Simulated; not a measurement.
Pa LXX, 22 electrons, occupied as [Ar] 3d4. Calculated with a radial shooting solver on a logarithmic mesh with Libxc functionals: Dirac Kohn-Sham, relativistic LDA (MacDonald-Vosko exchange, VWN5 correlation), spin-unpolarised, spherical densities, finite nucleus; open shells fill j = l - 1/2 first; Fermi nuclear charge, rms radius 5.6995 fm.

Normalised radial functions P(r) = r R(r) (large component), r in bohr:

r	3p1/2	4s1/2
0.001406	0.1351	0.4274
0.001773	0.1693	0.4873
0.002236	0.2135	0.5486
0.00282	0.2708	0.6076
0.003556	0.3452	0.6584
0.004521	0.4453	0.6932
0.005701	0.5699	0.6976
0.00719	0.7268	0.6583
0.009067	0.9190	0.5585
0.01143	1.1435	0.3829
0.01442	1.3867	0.1234
0.01833	1.6241	-0.2230
0.02312	1.7809	-0.5914
0.02916	1.7794	-0.9091
0.03677	1.5161	-1.0519
0.04637	0.9036	-0.8848
0.05848	-0.0668	-0.3362
0.07434	-1.2951	0.5248
0.09375	-2.3711	1.2805
0.1182	-2.9392	1.4414
0.1491	-2.7652	0.6678
0.188	-1.9861	-0.7855
0.239	-1.0249	-2.0619
0.3015	-0.3738	-2.2388
0.3802	-0.0872	-1.4746
0.4794	-0.0117	-0.5943
0.6046	-0.0008	-0.1372
0.7625	0.0000	-0.0162

3p1/2: eigenvalue -9636.3 eV, 1 radial node at r = 0.0577 bohr, <r> = 0.134 bohr, 90 % of the charge inside 0.202 bohr. 4s1/2 (empty): eigenvalue -5121.3 eV, 3 radial nodes at r = 0.0158, 0.0646, 0.167 bohr, <r> = 0.276 bohr, 90 % of the charge inside 0.390 bohr.

Timing: the calculation behind this took 0.06 s on one thread (processor not recorded).
